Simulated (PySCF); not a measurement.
## Ac⁸⁵⁺ (actinium, charge +85) across methods

[He] 2s2, closed-shell 1S. Computed with PySCF 2.14 in an uncontracted even-tempered set (18 s from 75 bohr⁻², ratio 2.2; 8 p from 110 bohr⁻², ratio 2.4; 5 d from 340 bohr⁻², ratio 2.4; 5 f from 510 bohr⁻², ratio 2.4; 4 g from 770 bohr⁻², ratio 2.4), with scalar relativity by spin-free X2C-1e.

```csv
method,E (hartree),mean ε 1s (eV),mean ε 2s (eV),Σ⟨r²⟩ (bohr²),⟨S²⟩
MN15,-11148.49,-118623.0,-29830.0,0.008296,0.000
PBE,-11132.54,-118353.5,-29749.7,0.008323,0.000
r2SCAN,-11131.29,-118429.3,-29759.9,0.008325,0.000
PBE0,-11131.91,-118543.3,-29789.8,0.008324,0.000
UHF,-11129.95489,-119112.1,-29908.7,0.008325,0.000
LDA,-11120.07,-118242.0,-29725.3,0.008332,0.000
```

Q: Estimate the same row for M06-2X.

A: E (hartree) = -11133.91; mean ε 1s (eV) = -118736.6; mean ε 2s (eV) = -29835.0; Σ⟨r²⟩ (bohr²) = 0.008321; ⟨S²⟩ = 0.000.
